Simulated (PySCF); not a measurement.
Isomers of C3H8N2Si and their computed core-level spectra.

Method used: PySCF, delta-SCF UKS SCAN, pcX-2 on the ionised atom, pcseg-1 elsewhere, spin-free X2C. Geometries: GFN2-xTB; isolated species, one conformer each.

Line lists (1s up to Mg, 2p3/2 beyond; areas count atoms within a level, one atom standing for each set equivalent by bonding):
1. C 1s: 290.47 (area 1), 291.07 (area 1), 292.00 (area 1) eV; N 1s: 404.53 (area 1), 405.69 (area 1) eV; Si 2p3/2: 107.15 eV
2. C 1s: 289.81 (area 1), 291.65 (area 1), 291.77 (area 1) eV; N 1s: 403.46 (area 1), 404.57 (area 1) eV; Si 2p3/2: 106.83 eV
3. C 1s: 290.26 (area 1), 290.62 (area 1), 291.88 (area 1) eV; N 1s: 403.51 (area 1), 404.30 (area 1) eV; Si 2p3/2: 106.56 eV
4. C 1s: 289.58 (area 1), 289.80 (area 1), 291.13 (area 1) eV; N 1s: 403.74 (area 1), 404.44 (area 1) eV; Si 2p3/2: 106.49 eV
5. C 1s: 290.06 (area 1), 290.50 (area 1), 292.35 (area 1) eV; N 1s: 404.33 (area 1), 404.58 (area 1) eV; Si 2p3/2: 106.80 eV
6. C 1s: 291.30 (area 1), 291.51 (area 1), 291.88 (area 1) eV; N 1s: 404.53 (area 1), 405.06 (area 1) eV; Si 2p3/2: 107.18 eV

Structures:
A. `C#CCN[SiH2]N`
B. `C=C/C=N/[SiH2]N`
C. `N#C[SiH2]CCN`
D. `CN[Si@@H]1CC=N1`
E. `C1(=C)CN[Si@H]1N`
F. `C[C@@H](C#N)[SiH2]N`

**Question.** Which list belongs to which compound?

**Answer.** 
- 1 = C: another candidate has the same counts of sites, so positions decide. C 1s: 290.47 sp3 carbon bound to silicon, 291.07 cyano carbon, 292.00 sp3 carbon bound to nitrogen; N 1s: 404.53 cyano nitrogen, 405.69 primary amine nitrogen; Si 2p3/2: 107.15 SiH2 silicon.
- 2 = D: another candidate has the same counts of sites, so positions decide. C 1s: 289.81 sp3 carbon bound to silicon, 291.65 C=N carbon, 291.77 N-methyl carbon; N 1s: 403.46 C=N nitrogen, 404.57 silicon-bound nitrogen; Si 2p3/2: 106.83 SiH silicon.
- 3 = B: another candidate has the same counts of sites, so positions decide. C 1s: 290.26 terminal =CH2 carbon, 290.62 alkene CH carbon, 291.88 C=N carbon; N 1s: 403.51 C=N nitrogen, 404.30 silicon-bound nitrogen; Si 2p3/2: 106.56 SiH2 silicon.
- 4 = E: another candidate has the same counts of sites, so positions decide. C 1s: 289.58 fully substituted alkene carbon, 289.80 terminal =CH2 carbon, 291.13 sp3 carbon bound to nitrogen; N 1s: 403.74 silicon-bound nitrogen, 404.44 silicon-bound nitrogen; Si 2p3/2: 106.49 SiH silicon.
- 5 = A: another candidate has the same counts of sites, so positions decide. C 1s: 290.06 terminal alkyne carbon, 290.50 alkyne carbon, 292.35 sp3 carbon bound to nitrogen; N 1s: 404.33 silicon-bound nitrogen, 404.58 silicon-bound nitrogen; Si 2p3/2: 106.80 SiH2 silicon.
- 6 = F: another candidate has the same counts of sites, so positions decide. C 1s: 291.30 methyl carbon, 291.51 sp3 carbon bound to silicon, 291.88 nitrile carbon; N 1s: 404.53 nitrile nitrogen, 405.06 silicon-bound nitrogen; Si 2p3/2: 107.18 SiH2 silicon.

Spin–orbit coupling isn't in the SCF: each 2p doublet comes from a relaxed spin-free hole plus a matrix of the shell (mean-field spin–orbit coupling and the ground-state 2p splitting), with 2p3/2 averaged over its two sublevels. 4 of these hole states are spin-contaminated (⟨S²⟩ up to 0.93, against 0.75; counted from 0.85) and less certain.

Cost: 6 timed runs behind this (inputs of 14 atoms) took 83 s to 2.9 min of wall time each (median 2.5 min), on one thread of Arm Neoverse N1 or Arm Neoverse V2. The hosts were shared, so the times are rough.
